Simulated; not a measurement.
A substitution series on C: H to Br

On one C centre that keeps CH3, n of the H ligands are replaced by Br. The HOMO–LUMO gap y in eV at wB97X-V/def2-TZVPP. Shapes, held fixed at every level: PBE0-D4/def2-TZVP. Programs: an electronic-structure code.

```
molecule  n  y (eV)
    C2H6  0   15.36
  C2H5Br  1   12.59
 C2H4Br2  2       ?
 C2H3Br3  3   10.84
```

Task: Fit y = c + s·n to the known rows and predict C2H4Br2.

Result: 
1. Means of the 3 rows: n = 1.33333, y = 12.930.
2. Σ(Δn)² = 4.6667, Σ(Δn·Δy) = -6.61, so the slope is -6.61/4.6667 = -1.4164.
3. Intercept: 12.930 − (-1.4164) × 1.33333 = 14.819. The largest residual of the fit is 0.81.
4. C2H4Br2: 14.819 + (-1.4164) × 2 = 11.99 eV.

The run gave 11.67 eV, so the prediction is off by +0.32 eV, within the scatter of the fit. The step per swap changes from -2.77 to -0.83 eV along the series, so a line misses the bend. Other levels give for C2H4Br2: BHLYP-D4/def2-TZVPP 9.25; PBE0-D4/def2-TZVPP 7.09; r2SCAN0-D4/def2-TZVPP 7.39 eV. Orbital gaps aren't excitation energies, and the LUMO depends on the basis. Relativity is left out for Br unless named.

Cost: 16 timed runs behind this (inputs of 8 atoms) took 0.65 to 26 s of wall time each (median 4.4 s), on 2 to 4 threads of AMD EPYC 7R13 or Arm Neoverse V2 (where recorded). Some hosts were shared, and the program was a development build.
